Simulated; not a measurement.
Species: Pu XCIII. Configuration: [He]. Method: non-relativistic Kohn-Sham, LDA (Slater exchange, Perdew-Wang correlation), spin-unpolarised, spherical densities, point nucleus; relativity is left out, which matters for an element this heavy; computed with a radial shooting solver on a logarithmic mesh with Libxc functionals.

Normalised radial functions P(r) = r R(r), r in bohr:

```
   r/bohr * 1s (the largest magnitude, 7.11, reaches the edge; | marks zero)
 0.000534 |      *
0.0005739 |       *
0.0006217 |       *
0.0006681 |        *
0.0007237 |        *
0.0007777 |         *
0.0008425 |          *
0.0009054 |           *
0.0009808 |            *
 0.001054 |            *
 0.001142 |             *
 0.001227 |              *
 0.001329 |               *
 0.001429 |                 *
 0.001535 |                  *
 0.001663 |                   *
 0.001787 |                    *
 0.001936 |                      *
 0.002081 |                       *
 0.002254 |                         *
 0.002422 |                          *
 0.002624 |                            *
  0.00282 |                             *
 0.003055 |                               *
 0.003283 |                                 *
 0.003556 |                                   *
 0.003821 |                                    *
 0.004107 |                                      *
 0.004449 |                                        *
 0.004781 |                                          *
 0.005179 |                                            *
 0.005566 |                                             *
 0.006029 |                                               *
 0.006479 |                                                *
 0.007019 |                                                  *
 0.007543 |                                                   *
 0.008171 |                                                    *
 0.008781 |                                                     *
 0.009437 |                                                      *
  0.01022 |                                                      *
  0.01099 |                                                      *
   0.0119 |                                                      *
  0.01279 |                                                     *
  0.01385 |                                                    *
  0.01489 |                                                   *
  0.01613 |                                                 *
  0.01733 |                                               *
  0.01878 |                                            *
  0.02018 |                                          *
  0.02186 |                                       *
  0.02349 |                                   *
  0.02525 |                                *
  0.02735 |                             *
  0.02939 |                         *
  0.03184 |                      *
  0.03421 |                   *
  0.03706 |               *
  0.03983 |            *
  0.04315 |          *
  0.04637 |       *
  0.05023 |     *
  0.05398 |    *
  0.05848 |  *
  0.06284 | *
```

1s: eigenvalue -117950 eV, 0 radial nodes, <r> = 0.0160 bohr, 90 % of the charge inside 0.0285 bohr.

Run time: the calculation behind this needed 0.02 s (wall time) on one thread (processor not recorded).
